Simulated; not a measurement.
Problem. Np II, 92 electrons, occupied as [Rn] 5f4 6d1 7s1 (the NIST ground configuration). Method: Dirac Kohn-Sham, PBEsol, spin-unpolarised, spherical densities, finite nucleus; open shells fill j = l - 1/2 first; Fermi nuclear charge, rms radius 5.7436 fm; computed with a radial shooting solver on a logarithmic mesh with Libxc functionals.

Spin-orbit splittings of the eigenvalues, e(l+1/2) - e(l-1/2), with zeta = 2 splitting/(2l+1) and mean radii in bohr:

| shell | occ. | splitting (eV) | zeta (eV) | <r> j=l-1/2 | <r> j=l+1/2 |
|---|---|---|---|---|---|
| 2p | 6 | 4037 | 2691 | 0.04495 | 0.05531 |
| 3p | 6 | 932.6 | 621.7 | 0.1359 | 0.1546 |
| 3d | 10 | 188.2 | 75.29 | 0.1332 | 0.1387 |
| 4p | 6 | 244.6 | 163.0 | 0.3126 | 0.3494 |
| 4d | 10 | 44.85 | 17.94 | 0.3457 | 0.3567 |
| 4f | 14 | 11.80 | 3.371 | 0.3449 | 0.3503 |
| 5p | 6 | 58.77 | 39.18 | 0.6790 | 0.7583 |
| 5d | 10 | 8.740 | 3.496 | 0.8470 | 0.8751 |
| 5f | 4 | 0.9595 | 0.2741 | 1.389 | 1.435 |
| 6p | 6 | ? | ? | 1.611 | 1.853 |
| 6d | 1 | 0.6115 | 0.2446 | 2.845 | 2.992 |

Estimate the 6p splitting.

Solution. 9.575 eV (zeta = 6.383 eV).

Timing: the run behind this took 0.21 s of wall time on one thread of Arm Neoverse V2. The host was shared, so the time is rough.
